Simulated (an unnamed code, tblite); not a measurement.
Cost and result up the ladder for Al(SMe2)Me3 (C₅H₁₅AlS) (22 atoms). Total charge 0; singlet. Geometry: PBE-D4/def2-SVP.

```xyz
22

Al   -0.9328   -0.4814   -0.2668
S     0.9354    0.2017    1.2924
C     1.0169    2.0015    1.0367
C     2.4115   -0.3422    0.3786
H     1.0341    2.2402   -0.0440
H     1.9066    2.4171    1.5479
H     0.1004    2.4247    1.4895
H     2.3563   -0.0210   -0.6797
H     3.3244    0.0551    0.8628
H     2.4193   -1.4474    0.4253
C    -0.4518    0.5360   -1.9154
H    -1.1275    0.2259   -2.7449
H     0.5802    0.3493   -2.2881
H    -0.5780    1.6366   -1.8168
C    -2.4623    0.2012    0.8070
H    -3.4221   -0.0074    0.2835
H    -2.4356    1.3014    0.9673
H    -2.5390   -0.2801    1.8056
C    -0.5748   -2.4399   -0.2748
H    -1.3760   -2.9691   -0.8378
H    -0.5664   -2.8865    0.7432
H     0.3811   -2.7157   -0.7715
```

The unnamed code on 2 threads of AMD EPYC 7R13 on a shared host and a share (18 GiB) of an NVIDIA H100 80GB HBM3; xTB runs through tblite. Times are rough, summed over both states, and most runs start from the orbitals of an earlier one. CAM-B3LYP-D4/def2-TZVP serves as the yardstick here, not as an exact answer. The other state is a doublet.

The xTB rows come from tblite.

Run but left out: PBE-D4/def2-TZVP (charge +1 doublet: an occupied level 0.11 eV above an empty one).

Raw xTB energies of ions are shifted by several eV.

```tsv
level	functions	wall time	vertical IE (eV)	difference from CAM-B3LYP-D4/def2-TZVP (eV)
GFN2-xTB	53	-	11.95	2.96
GFN1-xTB	68	-	13.05	4.06
PBE0-D4/def2-TZVP	319	10 s	8.74	-0.25
CAM-B3LYP-D4/def2-TZVP (with forces)	319	17 s	8.99	0.00
```
